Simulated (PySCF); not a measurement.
# Po: ionisation energy

Po [Xe] 4f14 5d10 6s2 6p4 (3P) → Po⁺ [Xe] 4f14 5d10 6s2 6p3 (4S), as a difference of total energies. Calculation: PySCF 2.14, in def2-TZVP with the def2 core potential (60 electrons) (6s5p3d2f, 50 functions); scalar relativity through the core potential. Correlated levels: valence: 5s2 5p6 5d10 frozen. The calculations carry no spin-orbit coupling.

```tsv
method	ionisation energy (eV)	difference from reference (eV)
UHF	7.259	-1.159
PBE0	8.284	-0.134
r2SCAN	8.246	-0.172
MP2 (valence)	7.865	-0.553
SCS-MP2 (valence)	7.922	-0.496
CCSD (valence)	7.984	-0.434
CCSD(T) (valence)	8.010	-0.408
```

Reference: 8.418 eV (measured; NIST Atomic Spectra Database, ionization energies).

Spin-orbit coupling is strong in these open shells (close to jj coupling). The scalar numbers leave it out and a first-order estimate fails, so it can dominate the gap to the real levels.

Errors of the correlated levels include the incompleteness of this basis and the frozen core.
